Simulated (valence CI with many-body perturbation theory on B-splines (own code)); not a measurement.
E1 transitions of Md⁶⁸⁺

Level of theory: configuration interaction combined with many-body perturbation theory (CI+MBPT): five valence electrons over a frozen Dirac-Fock core [Ar] 3d10, a basis of 11 s, 11 p, 10 d, 8 f, 5 g, 2 h functions for each j, with the one-electron correlation potential Σ1, the two-electron term Σ2, the three-electron term Σ3, Breit, model QED; selected CI, second order for the rest, scaled by the run's own slope (own B-spline code, finite nucleus).

No measured spectrum was set against this ion. As an estimate, large intervals hold to a few tenths of a per cent, small ones and those within an open d or f shell to about a per cent. Among the levels kept, up to 2100 cm⁻¹ of a level comes from second order outside the variational space, and about a tenth of that is noise between levels of different J, which matters for small intervals.

Lines 151 to 200 of 562 in falling wavelength, among levels below 113.72 Ry, chosen from the strongest by gf and those to the six lowest levels. Wavelengths and rates use the calculated energies. Electric multipoles are in the length gauge, E1 and E2 with the static RPA response of the core. Weak lines are less certain than strong ones. Lines between different terms over intervals too small for the method are left out, as are lines whose strength nearly cancels. Where a level lies close to another of its J and parity, the split of strength between their lines is uncertain. The highest levels of a list are the least certain.

Levels are named by their leading jj configuration (3d3/2^4 stands for four electrons in 3d with j = 3/2), which in mixed levels can hold well under half, so a name can repeat and another be missing. Letters in brackets count levels of one name in rising energy.

```csv
λ vac (Å),Upper,Lower,A (s⁻¹),S (a.u.) with core polarisation,S without
39.25,(4s^2 4p1/2 4p3/2 4f7/2) J=5/2 [a],(4s^2 4p1/2 4p3/2 4d5/2) J=3/2 [a],5.24e+11,9.38e-02,9.73e-02
39.18,(4s^2 4p1/2 4p3/2 4f7/2) J=7/2 [b],(4s^2 4p1/2 4p3/2 4d5/2) J=5/2 [a],1.57e+11,3.72e-02,3.86e-02
39.15,(4s 4p1/2^2 4p3/2 4f7/2) J=9/2 [b],(4s 4p1/2^2 4p3/2 4d5/2) J=7/2 [b],3.62e+11,1.07e-01,1.11e-01
39.15,(4s 4p1/2^2 4p3/2 4f7/2) J=3/2,(4s 4p1/2^2 4p3/2 4d5/2) J=3/2 [a],2.08e+11,2.47e-02,2.56e-02
39.10,(4s^2 4p1/2 4d3/2 4f7/2) J=5/2 [a],(4s^2 4p1/2 4d3/2 4d5/2) J=5/2,1.69e+11,2.99e-02,3.11e-02
38.91,(4s 4p1/2^2 4p3/2 4f7/2) J=5/2 [a],(4s 4p1/2^2 4p3/2 4d5/2) J=5/2 [a],1.78e+11,3.10e-02,3.22e-02
38.86,(4s^2 4p1/2 4d3/2 4f7/2) J=9/2 [b],(4s^2 4p1/2 4p3/2 4f5/2) J=7/2 [b],2.19e+11,6.34e-02,6.58e-02
38.73,(4s^2 4p1/2 4d3/2 4f7/2) J=9/2 [b],(4s^2 4p1/2 4p3/2 4f5/2) J=7/2 [a],1.50e+11,4.31e-02,4.48e-02
38.60,(4s^2 4p1/2 4p3/2 4f7/2) J=11/2,(4s^2 4p1/2 4p3/2 4d5/2) J=9/2,5.89e+11,2.01e-01,2.08e-01
38.43,(4s^2 4p1/2 4p3/2 4f7/2) J=9/2 [b],(4s^2 4p1/2 4p3/2 4d5/2) J=9/2,1.85e+11,5.18e-02,5.39e-02
38.37,(4s 4p1/2^2 4p3/2 4f7/2) J=11/2,(4s 4p1/2^2 4p3/2 4d5/2) J=9/2,5.43e+11,1.82e-01,1.88e-01
38.27,(4s^2 4p1/2 4p3/2 4f7/2) J=9/2 [a],(4s^2 4p1/2 4p3/2 4d5/2) J=7/2 [a],6.80e+11,1.88e-01,1.95e-01
38.05,(4s^2 4p1/2 4p3/2 4f7/2) J=5/2 [b],(4s^2 4p1/2 4p3/2 4d5/2) J=5/2 [a],2.59e+11,4.22e-02,4.39e-02
37.93,(4s 4p1/2^2 4p3/2 4f7/2) J=9/2 [b],(4s 4p1/2^2 4p3/2 4d5/2) J=7/2 [a],1.45e+11,3.90e-02,4.05e-02
37.91,(4s^2 4p1/2 4p3/2 4f7/2) J=7/2 [a],(4s^2 4p1/2 4p3/2 4d5/2) J=7/2 [a],7.97e+10,1.71e-02,1.78e-02
37.77,(4s 4p1/2^2 4p3/2 4f7/2) J=9/2 [a],(4s 4p1/2^2 4p3/2 4d5/2) J=9/2,1.75e+11,4.66e-02,4.84e-02
37.51,(4s^2 4p1/2 4p3/2 4f7/2) J=3/2,(4s^2 4p1/2 4p3/2 4d5/2) J=3/2 [a],2.44e+11,2.54e-02,2.64e-02
37.50,(4s^2 4p1/2 4p3/2 4f7/2) J=7/2 [b],(4s^2 4p1/2 4p3/2 4d5/2) J=7/2 [a],9.04e+10,1.88e-02,1.96e-02
37.36,(4s^2 4p1/2 4p3/2 4f7/2) J=9/2 [b],(4s^2 4p1/2 4p3/2 4d5/2) J=7/2 [a],4.80e+10,1.23e-02,1.28e-02
36.91,(4s^2 4p1/2 4d5/2 4f5/2) J=11/2,(4s^2 4p1/2 4p3/2 4f7/2) J=9/2 [b],6.23e+10,1.86e-02,1.93e-02
36.53,(4s 4p1/2^2 4p3/2 4f7/2) J=5/2 [b],(4s 4p1/2^2 4p3/2 4d5/2) J=5/2 [a],1.12e+11,1.61e-02,1.67e-02
35.92,(4s^2 4p1/2 4d5/2 4f5/2) J=9/2 [b],(4s^2 4p1/2 4p3/2 4f7/2) J=7/2 [b],1.18e+11,2.70e-02,2.81e-02
35.80,(4s^2 4p1/2 4p3/2 4d5/2) J=7/2 [a],(4s^2 4p1/2 4p3/2^2) J=5/2,2.89e+09,5.23e-04,5.44e-04
35.78,(4s^2 4p1/2 4p3/2 4d5/2) J=3/2 [a],(4s^2 4p1/2 4p3/2^2) J=1/2,7.53e+09,6.81e-04,7.08e-04
35.56,(4s 4p1/2^2 4d5/2^2) J=5/2,(4s 4p1/2^2 4p3/2 4d5/2) J=3/2 [b],5.11e+11,6.80e-02,7.07e-02
35.55,(4s^2 4p1/2 4d5/2 4f5/2) J=9/2 [b],(4s^2 4p1/2 4p3/2 4f7/2) J=7/2 [a],3.61e+11,8.01e-02,8.34e-02
35.52,(4s 4p1/2^2 4d3/2 4d5/2) J=7/2 [b],(4s 4p1/2^2 4p3/2 4d3/2) J=5/2 [b],2.59e+11,4.58e-02,4.77e-02
35.35,(4s 4p1/2^2 4p3/2 4d5/2) J=3/2 [a],(4s 4p1/2^2 4p3/2^2) J=3/2,4.02e+11,3.51e-02,3.65e-02
35.19,(4s^2 4p1/2 4d5/2 4f5/2) J=9/2 [a],(4s^2 4p1/2 4p3/2 4f5/2) J=9/2,9.39e+10,2.02e-02,2.10e-02
35.18,(4s 4p1/2^2 4d3/2 4d5/2) J=5/2 [b],(4s 4p1/2^2 4p3/2 4d3/2) J=5/2 [b],2.49e+11,3.21e-02,3.34e-02
35.11,(4s^2 4p1/2 4d5/2 4f5/2) J=7/2 [a],(4s^2 4p1/2 4p3/2 4f5/2) J=9/2,7.14e+10,1.22e-02,1.27e-02
35.09,(4s 4p1/2^2 4d5/2^2) J=9/2,(4s 4p1/2^2 4p3/2 4d5/2) J=7/2 [b],6.47e+11,1.38e-01,1.43e-01
35.05,(4s 4p1/2^2 4d3/2 4d5/2) J=3/2 [b],(4s 4p1/2^2 4p3/2 4d3/2) J=1/2 [b],1.40e+11,1.19e-02,1.24e-02
34.93,(4s 4p1/2^2 4d5/2^2) J=3/2,(4s 4p1/2^2 4p3/2 4d5/2) J=5/2 [b],2.91e+11,2.45e-02,2.55e-02
34.92,(4s^2 4p1/2 4d3/2 4f7/2) J=7/2 [a],(4s 4p1/2^2 4p3/2 4d5/2) J=5/2 [b],7.84e+11,1.32e-01,1.37e-01
34.90,(4s^2 4p1/2 4d5/2^2) J=3/2,(4s^2 4p1/2 4p3/2 4d5/2) J=1/2,7.96e+11,6.68e-02,6.95e-02
34.87,(4s^2 4p3/2^2 4d5/2) J=1/2,(4s^2 4p3/2^3) J=3/2,5.55e+11,2.32e-02,2.42e-02
34.82,(4s 4p1/2^2 4d5/2^2) J=7/2,(4s 4p1/2^2 4p3/2 4d5/2) J=5/2 [b],1.16e+12,1.93e-01,2.01e-01
34.76,(4s^2 4p1/2 4d3/2 4d5/2) J=7/2,(4s^2 4p1/2 4p3/2 4d3/2) J=7/2,2.84e+11,4.70e-02,4.89e-02
34.73,(4s 4p1/2^2 4d3/2 4d5/2) J=7/2 [a],(4s 4p1/2^2 4p3/2 4d3/2) J=7/2,1.15e+11,1.91e-02,1.98e-02
34.68,(4s^2 4p1/2 4p3/2 4d5/2) J=3/2 [a],(4s^2 4p1/2 4p3/2^2) J=5/2,9.02e+10,7.43e-03,7.75e-03
34.62,(4s^2 4p1/2 4d5/2^2) J=7/2,(4s^2 4p1/2 4p3/2 4d5/2) J=7/2 [b],1.24e+11,2.03e-02,2.11e-02
34.60,(4s^2 4p1/2 4d3/2 4f5/2) J=3/2 [a],(4s^2 4p1/2 4d3/2^2) J=3/2,2.09e+11,1.71e-02,1.78e-02
34.59,(4s^2 4p1/2 4d5/2^2) J=5/2,(4s^2 4p1/2 4p3/2 4d5/2) J=3/2 [b],8.37e+11,1.03e-01,1.07e-01
34.56,(4s 4p1/2^2 4d5/2^2) J=3/2,(4s 4p1/2^2 4p3/2 4d5/2) J=3/2 [b],5.12e+11,4.17e-02,4.34e-02
34.53,(4s^2 4p1/2 4p3/2 4f5/2) J=5/2 [b],(4s^2 4p1/2 4p3/2 4d3/2) J=3/2 [b],1.16e+11,1.42e-02,1.47e-02
34.50,(4s^2 4p1/2 4p3/2 4f5/2) J=5/2 [a],(4s^2 4p1/2 4p3/2 4d3/2) J=5/2 [b],1.04e+11,1.27e-02,1.32e-02
34.44,(4s^2 4p1/2 4d5/2^2) J=9/2,(4s^2 4p1/2 4p3/2 4d5/2) J=7/2 [b],2.13e+12,4.30e-01,4.47e-01
34.44,(4s 4p1/2^2 4d3/2 4d5/2) J=5/2 [b],(4s 4p1/2^2 4p3/2 4d3/2) J=3/2 [b],3.63e+11,4.39e-02,4.57e-02
34.39,(4s^2 4p1/2 4p3/2 4d5/2) J=5/2 [a],(4s^2 4p1/2 4p3/2^2) J=5/2,5.68e+11,6.84e-02,7.12e-02
```

A run of the calculation behind this needed 4.9 min on one thread of Arm Neoverse V2. The host was shared, so the time is rough.
